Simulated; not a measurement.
Species: Pd XXI. Configuration: [Ar] 3d8.

Method: scalar-relativistic Kohn-Sham, r2SCAN, spin-polarised, spherical densities, finite nucleus; open shells are filled with parallel spins first (spin-orbit coupling, left out, can overturn this in heavy ions); meta-GGA in the generalised Kohn-Sham scheme; Fermi nuclear charge, rms radius 4.5318 fm; computed with a radial shooting solver on a logarithmic mesh with Libxc functionals.

Energy parts (hartree):
| part | energy |
|---|---|
| total | -4856.29320 |
| kinetic | 5044.08562 |
| electron-nucleus | -11107.37142 |
| Hartree | 1330.53077 |
| exchange-correlation | -123.53818 |

Orbitals (lengths in bohr, moments of r in powers of bohr; r(90%) holds 90 % of the orbital's charge):
1s up: occ. 1; eigenvalue (hartree) -913.4100; <r^4> 4.891e-06; <1/r> 48.23; r(90%) 0.0571
1s down: occ. 1; eigenvalue (hartree) -913.4101; <r^4> 4.891e-06; <1/r> 48.23; r(90%) 0.0571
2s up: occ. 1; eigenvalue (hartree) -153.6257; <r^4> 0.0008651; <1/r> 10.98; r(90%) 0.213
2s down: occ. 1; eigenvalue (hartree) -153.4061; <r^4> 0.0008619; <1/r> 10.99; r(90%) 0.213
2p up: occ. 3; eigenvalue (hartree) -140.0983; <r^4> 0.0006198; <1/r> 10.60; r(90%) 0.196
2p down: occ. 3; eigenvalue (hartree) -139.9362; <r^4> 0.0006168; <1/r> 10.61; r(90%) 0.196
3s up: occ. 1; eigenvalue (hartree) -44.98149; <r^4> 0.03550; <1/r> 3.972; r(90%) 0.538
3s down: occ. 1; eigenvalue (hartree) -44.74639; <r^4> 0.03579; <1/r> 3.958; r(90%) 0.539
3p up: occ. 3; eigenvalue (hartree) -40.48569; <r^4> 0.03651; <1/r> 3.800; r(90%) 0.543
3p down: occ. 3; eigenvalue (hartree) -40.23783; <r^4> 0.03689; <1/r> 3.786; r(90%) 0.545
3d up: occ. 5; eigenvalue (hartree) -33.59747; <r^4> 0.03098; <1/r> 3.595; r(90%) 0.524
3d down: occ. 3; eigenvalue (hartree) -33.29516; <r^4> 0.03157; <1/r> 3.584; r(90%) 0.526
4s up: occ. 0; eigenvalue (hartree) -19.89488; <r^4> 0.6141; <1/r> 1.853; r(90%) 1.09
4s down: occ. 0; eigenvalue (hartree) -19.80193; <r^4> 0.6229; <1/r> 1.844; r(90%) 1.09
4p up: occ. 0; eigenvalue (hartree) -18.27415; <r^4> 0.7034; <1/r> 1.765; r(90%) 1.13
4p down: occ. 0; eigenvalue (hartree) -18.18341; <r^4> 0.7151; <1/r> 1.756; r(90%) 1.13
4d up: occ. 0; eigenvalue (hartree) -15.86364; <r^4> 0.8220; <1/r> 1.643; r(90%) 1.18
4d down: occ. 0; eigenvalue (hartree) -15.77231; <r^4> 0.8400; <1/r> 1.635; r(90%) 1.19
4f up: occ. 0; eigenvalue (hartree) -13.51977; <r^4> 0.7686; <1/r> 1.453; r(90%) 1.17
4f down: occ. 0; eigenvalue (hartree) -13.43059; <r^4> 0.7929; <1/r> 1.441; r(90%) 1.18

The highest occupied level is 3d down at -906.01 eV. The spin density at the nucleus is -3.34 e/bohr^3 (1s -0.09, 2s -14.12, 3s 10.87). The electron density at the nucleus is 1.357e+05 e/bohr^3 (large components only). Summed over all electrons, <r^2> = 2.442 bohr^2, which gives a Langevin (diamagnetic) susceptibility term of -1.93 x 10^-6 cm^3/mol. Spin moment in Bohr magnetons: 2.

The run behind this took 0.14 s of wall time on one thread (processor not recorded).
